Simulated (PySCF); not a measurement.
One ligand Y is varied and pulled off as a radical: Zn(OCH3)1–Y. Gas-phase values, no solvent. One relaxed conformer stands for each flexible species; it need not be the lowest. Multiplicities are imposed; where one is given, others were not computed. Strings in code marks are SMILES.

The LUMO from two functionals at the same geometries (BP86-D3(BJ)/def2-SVP), both in PySCF: PBE-D3(BJ)/def2-TZVP and B3LYP-D3(BJ)/def2-TZVP. B3LYP has the VWN-RPA correlation part, as in Gaussian. 

```
species                  B3LYP-D3(BJ)/def2-TZVP (eV)
-----------------------  ---------------------------
Y = Br ([Zn(OCH3)(Br)])                        -1.81
Y = CH3                                        -0.64
Y = OCH3 ([Zn(OCH3)2])                         -1.50
Y = N(CH3)2                                    -1.02
```

Q: What does PBE-D3(BJ)/def2-TZVP give for each?

A: 
- Y = Br ([Zn(OCH3)(Br)]): -2.38
- Y = CH3: -1.13
- Y = OCH3 ([Zn(OCH3)2]): -2.06
- Y = N(CH3)2: -1.58
Over these rows, drawn at random from the members with no instability flagged (it was tested for open shells, ions and some series alone), PBE minus B3LYP-D3(BJ): mean -0.54 eV, from -0.57 eV to -0.48 eV.
